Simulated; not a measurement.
All-electron atom: Cn I in [Rn] 5f14 6d10 7s2 (a chosen configuration; the ground configuration is not known). Method: Dirac Kohn-Sham, LDA (Slater exchange, Perdew-Wang correlation), spin-unpolarised, spherical densities, point nucleus; computed with a radial shooting solver on a logarithmic mesh with Libxc functionals.

Spin-orbit splittings of the eigenvalues, e(l+1/2) - e(l-1/2), with zeta = 2 splitting/(2l+1) and mean radii in bohr:

\begin{tabular}{lrrrrr}
shell & occ. & splitting (eV) & zeta (eV) & <r> j=l-1/2 & <r> j=l+1/2 \\ \hline
2p & 6 & 10900 & 7264 & 0.03116 & 0.04462 \\
3p & 6 & 2635 & 1757 & 0.09852 & 0.1225 \\
3d & 10 & 447.2 & 178.9 & 0.1044 & 0.1109 \\
4p & 6 & 750.5 & 500.3 & 0.2244 & 0.2684 \\
4d & 10 & 120.3 & 48.11 & 0.2597 & 0.2713 \\
4f & 14 & 35.37 & 10.11 & 0.2505 & 0.2559 \\
5p & 6 & 215.6 & 143.7 & 0.4602 & 0.5469 \\
5d & 10 & 30.23 & 12.09 & 0.5785 & 0.6044 \\
5f & 14 & 6.321 & 1.806 & 0.7036 & 0.7208 \\
6p & 6 & 44.41 & 29.61 & 0.9920 & 1.232 \\
6d & 10 & 3.195 & 1.278 & 1.667 & 1.829 \\
7p & 0 & 2.289 & 1.526 & 3.269 & 5.070 \\
\end{tabular}

Run time: the calculation behind this took 0.25 s (wall time) on one thread of Arm Neoverse V2. The host was shared with other jobs.
